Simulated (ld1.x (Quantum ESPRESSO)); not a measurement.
Pseudopotential generation for Np (Z = 93): TM, PBE, scalar-relativistic.

The input file (ld1.x (Quantum ESPRESSO) 7.5):

```
&input
   title='Np', zed=93., rel=1, dft='PBE', iswitch=3,
   config='[Rn] 5f4 6d1 7s2 7p0',
   nld=4, rlderiv=4.55, eminld=-6.0, emaxld=5.0, deld=0.02
 /
 &inputp
   pseudotype=2, tm=.true., lloc=0,
   nlcc=.true., new_core_ps=.true.,
   file_pseudopw='Np.UPF', file_wfcaegen='ae.wfc', file_wfcncgen='nc.wfc', file_beta='beta', file_chi='chi'
 /
4
6P  2  1   6.00   0.00  2.25  2.25  0.0
6D  3  2   1.00   0.00  4.20  4.20  0.0
5F  4  3   4.00   0.00  1.10  1.10  0.0
6S  1  0   2.00   0.00  2.45  2.45  0.0
 &test
   configts(1)='5f4 6s2 6p6 6d1 7s2 7p0'
 /
```

Command:

```bash
ld1.x < Np.in > Np.out
```

The program printed (shortened: banner, matrices, multipoles, cross overlaps and the repeated all-electron block are left out):

```
[... start of the log left out ...]
     Computing logarithmic derivative in   4.53203
     Computing the partial wave expansion
       no projector for channel:   0
     R is outside the sphere for l=    1 j= 0.00
     R is outside the sphere for l=    2 j= 0.00
     R is outside the sphere for l=    3 j= 0.00

     ---------------------- Testing the pseudopotential ----------------------

     Np
     scalar relativistic calculation

     atomic number is 93.00   valence charge is 15.00
     dft =PBE   lsd =0 sic =0 latt =0  beta=0.20 tr2=1.0E-14
     mesh =1293 r(mesh) = 101.23054 xmin = -7.00 dx = 0.01250

     n l     nl             e AE (Ry)        e PS (Ry)    De AE-PS (Ry)
     4 3     5F   1( 4.00)       -0.31396       -0.09419       -0.21977  !
     1 0     6S   1( 2.00)       -3.67169       -0.00000       -3.67169  !
     2 1     6P   1( 6.00)       -1.76339       -0.75894       -1.00445  !
     3 2     6D   1( 1.00)       -0.16632       -0.06486       -0.10145  !
     2 0     7S   1( 2.00)       -0.31634       -0.16038       -0.15595  !
     3 1     7P   1( 0.00)       -0.08357       -0.08357        0.00000

     eps = 1.6E-01  iter =201

     Etot =  -57534.656645 Ry,  -28767.328322 Ha, -782798.882248 eV
     Etotps =   -95.878983 Ry,     -47.939491 Ha,   -1304.500018 eV

     Ekin =      31.639669 Ry,      15.819835 Ha,     430.479630 eV
     Encl =     -39.968183 Ry,     -19.984092 Ha,    -543.794835 eV
     Ehrt =       5.269182 Ry,       2.634591 Ha,      71.690880 eV
     Ecxc =     -92.819651 Ry,     -46.409826 Ha,   -1262.875693 eV
     (Ecc =     -85.442165 Ry,     -42.721083 Ha,   -1162.499882 eV)

     ---------------------- End of pseudopotential test ----------------------
```

The run took about 2.9 s on one core of a shared server CPU.
